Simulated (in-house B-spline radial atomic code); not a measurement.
Whole-atom quantities along the 48-electron series, configuration [Kr] 4d10 4f2. Computed with a B-spline radial code for spherical atoms: non-relativistic Hartree-Fock, average of the configuration, point nuclei.

This level leaves out relativity, spin-orbit splitting included, which matters for heavy ions.

| ion | Z | E/Z² (Eh) | Σ<r²> (bohr²) | n(0)/Z³ (bohr⁻³) | Lamb diamagnetic shielding (ppm) | repulsion over attraction |
| --- | --- | --- | --- | --- | --- | --- |
| Pt30+ | 78 | -2.7758 | 4.781 | 0.71722 | 8698.17 | 0.11633 |
| Au31+ | 79 | -2.785 | 4.5993 | 0.71757 | 8827.07 | 0.11512 |
| Hg32+ | 80 | -2.7941 | 4.4281 | 0.71791 | 8955.95 | 0.11394 |
| Tl33+ | 81 | ? | ? | ? | ? | ? |
| Pb34+ | 82 | -2.8117 | 4.114 | 0.71857 | 9213.69 | 0.11163 |
| Bi35+ | 83 | -2.8203 | 3.9696 | 0.7189 | 9342.55 | 0.11051 |
| Po36+ | 84 | ? | ? | ? | ? | ? |
| At37+ | 85 | -2.8368 | 3.7035 | 0.71952 | 9600.24 | 0.10833 |
| Rn38+ | 86 | ? | ? | ? | ? | ? |
| Fr39+ | 87 | -2.8527 | 3.4638 | 0.72012 | 9857.9 | 0.10622 |

(1) Fill in the row of Tl33+.

(2) Fill in the row of Po36+.

(3) Fill in the row of Rn38+.

(4) With what power of Z does the column «Σ<r²> (bohr²)» change over this range?

Results:

(1) E/Z² (Eh): -2.803; Σ<r²> (bohr²): 4.2666; n(0)/Z³ (bohr⁻³): 0.71825; Lamb diamagnetic shielding (ppm): 9084.83; repulsion over attraction: 0.11278.

(2) E/Z² (Eh): -2.8286; Σ<r²> (bohr²): 3.833; n(0)/Z³ (bohr⁻³): 0.71921; Lamb diamagnetic shielding (ppm): 9471.4; repulsion over attraction: 0.10941.

(3) E/Z² (Eh): -2.8448; Σ<r²> (bohr²): 3.5805; n(0)/Z³ (bohr⁻³): 0.71982; Lamb diamagnetic shielding (ppm): 9729.07; repulsion over attraction: 0.10726.

(4) A fit of the logarithm of its size against log Z from Z = 78 to 87 has slope -2.95. Unscreened non-relativistic hydrogenic orbitals would give -2.

Timing: 10 timed runs behind this took 0.06 to 0.1 s of wall time each (median 0.09 s), on one thread (processor not recorded).
